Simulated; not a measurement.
A search over several starts for the lowest SCF solution of BCNCl₂⁺, that is BCl2(CN) with one electron fewer at the given spin, in a small basis.

```yaml
crystal:
  periodic: [false, false, false]
  atoms:
    - {symbol: B, position_ang: [0.254316, 0.440976, 0.006455]}
    - {symbol: Cl, position_ang: [1.992689, 0.415416, 0.055231]}
    - {symbol: Cl, position_ang: [-0.638262, 1.933521, -0.021315]}
    - {symbol: C, position_ang: [-0.513314, -0.890223, -0.013191]}
    - {symbol: N, position_ang: [-1.095429, -1.899679, -0.027180]}
basis:
  gaussian: {orbitals: def2-SVP}
total_charge: 1
magnetization: {spin_polarized: true, initial_magnetization: 1}
hamiltonian: {xc: pbe0, dispersion: d4}
output: {orbitals: {seedname: orbitals}}
```

```sh
$ dft run in.yaml --threads 4 --pin off --events-out ev --progress --plain --max-ram 3916MiB
```

Output, abridged:

```
Functional definition: PBE0
751 factors; integrals over basis functions are off by at most 1.4e-3 eV
mean field evaluation 1: about -28210.2714 eV, gradient 3.0e1 eV
mean field evaluation 2: about -28176.6029 eV, gradient 7.5e1 eV
mean field evaluation 4: about -28215.3223 eV, gradient 7.0e0 eV
mean field evaluation 8: about -28215.7469 eV, gradient 7.1e-1 eV
mean field evaluation 16: about -28215.9556 eV, gradient 5.3e-3 eV
mean field evaluation 32: about -28215.8517 eV, gradient 3.7e0 eV
mean field -28215.95558316 eV, -1036.9172422196 hartree, gradient 9.8e-6 eV, S^2 0.757971; 4 other end points of the search recorded, 0 dependent functions left out
reference -28215.95560073 eV, -1036.9172428651 hartree; 26, 25 occupied and 52, 53 virtual orbitals, 751 factors
Total energy: -28216.06595008 eV, -1036.9212981291 hartree
```

Run time 2.1 s (4 threads of Arm Neoverse V1 on a shared host).
